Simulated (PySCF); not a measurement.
Constitutional and geometric isomers with formula CH6N2Si. All species are isolated molecules in the gas phase. One relaxed conformer stands for each flexible species; it need not be the lowest. Strings in code marks are SMILES.

The HOMO from two functionals at the same geometries (PBE0-D4/def2-TZVP), both in PySCF: PBE-D3(BJ)/def2-TZVP and B3LYP-D3(BJ)/def2-TZVP. B3LYP has the VWN-RPA correlation part, as in Gaussian. 

```tsv
species	PBE-D3(BJ)/def2-TZVP (eV)
`N/[SiH]=C\N`	-4.08
`C=N[SiH2]N`	-5.56
`N1[SiH2]NC1`	-5.16
```

Task: What does B3LYP-D3(BJ)/def2-TZVP give for each?

Result: 
- `N/[SiH]=C\N`: -4.78
- `C=N[SiH2]N`: -6.75
- `N1[SiH2]NC1`: -6.29
Over these rows, drawn at random from the members with no instability flagged (it was tested for open shells, ions and some series alone), PBE minus B3LYP-D3(BJ): mean +1.01 eV, from +0.70 eV to +1.19 eV.
